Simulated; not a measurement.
The numbers below are computed, except where a source is named.
Correlation energies from several functionals, in hartree. Species: Rb [Kr] 5s1; Cn [Rn] 5f14 6d10 7s2; No+ [Rn] 5f14 7s1; K [Ar] 4s1; Si4+ [Ne]. Level of theory: non-relativistic Kohn-Sham, LDA (Slater exchange, Perdew-Wang correlation), spin-polarised, spherical densities, point nucleus (a radial shooting solver on a logarithmic mesh with Libxc functionals). Every spin shell is full or empty, so the densities are truly spherical. Functionals are evaluated on that one density, not self-consistently.

| functional | Rb | Cn | No+ | K | Si4+ |
|---|---|---|---|---|---|
| PW92 | -3.3448 | -12.205 | -10.935 | -1.4887 | -0.87642 |
| VWN5 | -3.3599 | -12.251 | -10.978 | -1.4955 | -0.88095 |
| PZ | -3.3428 | -12.223 | -10.949 | -1.4861 | -0.87376 |
| Wigner | -1.9281 | -6.0873 | -5.4706 | -0.94794 | -0.53529 |
| Chachiyo | -3.2971 | -12.085 | -10.826 | -1.4626 | -0.86163 |
| PBE | -1.7976 | -7.4196 | -6.5911 | -0.72985 | -0.38940 |
| PBEsol | -2.0546 | -8.2423 | -7.3345 | -0.84865 | -0.45953 |
| LYP | -1.7835 | -6.2583 | -5.6248 | -0.78206 | -0.42887 |
| P86 | -2.0484 | -8.2934 | -7.3725 | -0.83301 | -0.44357 |
| PW91 | -1.9498 | -7.9240 | -7.0480 | -0.79840 | -0.43316 |
| AM05 | -3.0920 | -11.581 | -10.361 | -1.3532 | -0.79129 |
| revTPSS | -1.8268 | -7.4666 | -6.6317 | -0.75003 | -0.40162 |
| r2SCAN | -1.8146 | -7.4781 | -6.6685 | -0.73016 | -0.38206 |
| B95 | -2.1626 | -9.2866 | -8.2480 | -0.85383 | -0.46932 |

Run times: 5 timed runs behind this took 0.08 to 0.33 s of wall time each (median 0.18 s), on one thread (processor not recorded).
